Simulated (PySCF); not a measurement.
Level of theory: B3LYP-D3(BJ)/def2-TZVP // r2SCAN-D4/def2-SVP (PySCF). Gas-phase values, no solvent. One relaxed conformer stands for a flexible species; it need not be the lowest. B3LYP has the VWN-RPA correlation part, as in Gaussian. 

Reference species: [W(NH2)4(CH3)2] (neutral, multiplicity 1).

The charge on the central atom (Mulliken) comes out as 1.39 e and the LUMO is -1.70 eV. The HOMO is -6.14 eV. The coordination number is 6.

Changed species: [W(NH2)5(CH3)] (1 of 6 NH2 replaced by CH3; the reference has 2 of 6 NH2 replaced by CH3).

Q: Give the shifts of the charge on the central atom (Mulliken), LUMO, HOMO and coordination number.

A: the charge on the central atom (Mulliken) hardly moves; the LUMO goes up by 0.09 eV, to -1.61 eV; the HOMO increases by 0.06 eV, to -6.08 eV; the coordination number stays essentially unchanged.
